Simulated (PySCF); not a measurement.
## Structure revision by computed shifts

A compound C4H4O3Si gives the data below (simulated from a calculation) and was assigned the structure `O=COC1=CC(=O)[SiH2]1`.

¹³C{¹H} NMR (computed): δ 213.5 (C), 199.0 (CH), 173.0 (C), 164.6 (C).

¹H NMR (400 MHz, computed): δ 10.23 (t, 1H), 6.67 (br s, 1H), 5.27 (m, 2H).

PySCF 2.14.0 with density-fitted response routines calculation with GFN2-xTB geometry and shieldings: GIAO PBE0/pcSseg-1; non-relativistic Hamiltonian, single conformer, isolated molecule, fast rotation and ring inversion assumed for equivalent nuclei.

Scale: TMS for ¹H, ¹³C (reference shieldings calculated alike).

(1) Compare with the shifts computed for the proposed structure, pairing carbons in order of shift.

(2) Which isomer fits?

Results:

(1) Mapped SMILES: `[O:1]=[CH:2][O:3][C:4]1=[CH:5][C:6](=[O:7])[SiH2:8]1`. Hydrogens are named by the atom that carries them.

```
atom  computed for proposal  given list  difference
  C6                  222.4       213.5        +8.9
  C4                  196.5       199.0        -2.5
  C2                  164.3       173.0        -8.7
  C5                  149.0       164.6       -15.6
```

The rms difference is 10.0 ppm and the largest -15.6 ppm at C5 (β carbon of an enol-ether or enamine type C=C). The carbon types in order of shift don't match either: C, C, CH, CH for the proposal against C, CH, C, C in the data. The proposal doesn't fit.

(2) SMILES O=C(O)C1=C[SiH2]C1=O.

Carbon types of the structure: 3 × C, 1 × CH, leaving 3 H on heteroatoms. δC 199.0: β carbon of a C=C–C=O unit; conjugation with the carbonyl draws π density from the β position. δC 173.0: α carbon of a C=C–C=O unit. δC 164.6: carboxylic acid carbon; lone-pair donation from the attached heteroatom keeps it upfield of a ketone carbonyl. δH 10.23: hydrogen on a β carbon of a C=C–C=O unit.

Other isomers checked: O=COC1=C[SiH2]C1=O (rms 14.2 ppm).

This is the structure that produced the data.

The OH or NH signal is concentration- and solvent-dependent in practice; the value given is the gas-phase one. Shifts are as computed. Against solution values, carbons near 30 ppm lie about +3 ppm off and those near 130 ppm about +5 ppm. Of 1309 compounds with measured shifts, 239 miss one by over three times the rms of a fit or turn the order of signals round; such compounds aren't used in these exercises. Hydrogen bonding in solution deshields acid and N–H amide carbonyl carbons by as much as 10 ppm beyond these values. No couplings were computed; multiplicities are counted from neighbouring protons, with m where these are inequivalent, close in shift, in a saturated or five-membered ring or joined by F or P, and br s for small geminal =CH2 splittings.

Timing: 3 timed runs behind this (PBE0/pcSseg-1 NMR shielding; inputs of 12 atoms) took 40 to 69 s of wall time each, on one thread of Arm Neoverse N1 or Intel Xeon at 2.5 GHz. The hosts were shared with other jobs.
